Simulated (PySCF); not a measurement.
In(H)(Me)2(OH2) (C2H9InO), SMILES O.[InH]([CH3])[CH3] (of its parts, which are bonded in the computed structure), neutral, multiplicity 1.

The structure is a stationary point at B3LYP-D3(BJ)/def2-SVP. The structure was generated by enumeration; whether it is a known compound was not checked. The def2 effective core potentials stand for the cores of In; spin–orbit coupling is left out.

These are B3LYP-D3(BJ)/def2-SVP run with PySCF 2.14.0 values and carry that method's errors.

Frequencies are harmonic and unscaled.

| mode | ν (cm⁻¹) | IR (km/mol) | moving atoms (share of kinetic energy) |
|---|---|---|---|
| 1 | 33 | 0.1 | H 98 % |
| 2 | 47 | 0.2 | H 97 % |
| 3 | 84 | 6.0 | O 34 %, C 32 %, H 27 % |
| 4 | 96 | 1.1 | C 38 %, H 28 %, O 20 %, In 14 % |
| 5 | 106 | 22.5 | H 72 %, C 20 % |
| 6 | 114 | 31.2 | H 55 %, C 36 %, In 9 % |
| 7 | 225 | 17.8 | O 79 %, In 13 % |
| 8 | 336 | 206.4 | H 96 % |
| 9 | 380 | 97.6 | H 86 %, O 11 % |
| 10 | 455 | 157.5 | H 78 %, C 14 % |
| 11 | 466 | 15.0 | C 69 %, H 26 % |
| 12 | 495 | 4.9 | C 55 %, H 34 %, In 10 % |
| 13 | 535 | 24.2 | H 92 % |
| 14 | 639 | 14.9 | H 85 %, C 14 % |
| 15 | 696 | 90.2 | H 85 %, C 15 % |
| 16 | 704 | 82.9 | H 81 %, C 17 % |
| 17 | 727 | 79.7 | H 81 %, C 18 % |
| 18 | 1178 | 0.8 | H 81 %, C 19 % |
| 19 | 1182 | 0.4 | H 83 %, C 17 % |
| 20 | 1434 | 0.8 | H 95 % |
| 21 | 1437 | 0.2 | H 95 % |
| 22 | 1440 | 1.4 | H 95 % |
| 23 | 1442 | 0.2 | H 95 % |
| 24 | 1611 | 62.4 | H 93 % |
| 25 | 1678 | 331.7 | H 99 % |
| 26 | 3021 | 22.1 | H 97 % |
| 27 | 3031 | 17.1 | H 97 % |
| 28 | 3115 | 14.0 | H 91 %, C 9 % |
| 29 | 3118 | 17.8 | H 91 %, C 9 % |
| 30 | 3124 | 14.0 | H 91 %, C 9 % |
| 31 | 3136 | 12.8 | H 90 %, C 10 % |
| 32 | 3780 | 48.0 | H 96 % |
| 33 | 3875 | 90.5 | H 93 % |
